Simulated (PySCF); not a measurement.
Bonds: Zr1-O2, Zr1-O4, Zr1-O6, Zr1-O10, O2-C3, O4-C5, O6-Si7, Si7-O8, O8-Si9, Si9-O10. C3 carries H11, H12, H13; C5 carries H14, H15, H16; Si7 carries H17, H18; Si9 carries H19, H20.

[PySCF 2.14: KT2/pcSseg-1 (def2-TZVP on Zr) with gauge-including orbitals; geometry from PBE0-D3(BJ)/def2-SVP; gas phase; scalar relativity only through the core potential; fast rotation and ring inversion assumed for equivalent nuclei; a single conformation]

δ = σ(ref) − σ, references computed at the same level: 13C (183.22 ppm), 1H (31.18 ppm), 29Si (361.05 ppm) against TMS; 17O (330.66 ppm) against H2O.

| atoms | nucleus | count | δ (ppm) |
| --- | --- | --- | --- |
| Si7/Si9 | 29Si | 2 | -35.8 |
| O8 | 17O | 1 | 103.6 |
| H17/H18/H19/H20 | 1H | 4 | ? |
| C3/C5 | 13C | 2 | 64.3 |
| H11/H12/H13/H14/H15/H16 | 1H | 6 | 4.22 |
| O2/O4 | 17O | 2 | 201.9 |
| O6/O10 | 17O | 2 | ? |

Task: Estimate the values marked ?.

Result: 
- H17/H18/H19/H20: 5.22 ppm, hydrogen on a silicon bonded to 2 O
- O6/O10: 286.7 ppm, oxygen bonded to Si, Zr

Zr is described by an effective core potential, so it has no shielding of its own here; spin–orbit effects on the atoms bonded to it, which can be large, are absent, and the values of these neighbours are rough. Shifts are as computed, not scaled to solution data. Of 1211 compounds with measured shifts, 218 miss one by over three times the rms of a fit or turn the order of signals round; such compounds aren't used in these exercises. Unscaled 17O shifts of doubly bonded oxygen tend to come out too high, by tens of ppm or more. Experimental scales use liquid or dissolved standards, which lie at an offset from isolated H2O (liquid H2O: subtract about 36 ppm).

Run time: a run of the KT2/pcSseg-1 Zr:def2-TZVP NMR shielding calculation behind this (20 atoms in its input) needed 1.7 min on one thread of Arm Neoverse V1, with a peak memory of 1.5 GiB. The host was shared with other jobs.
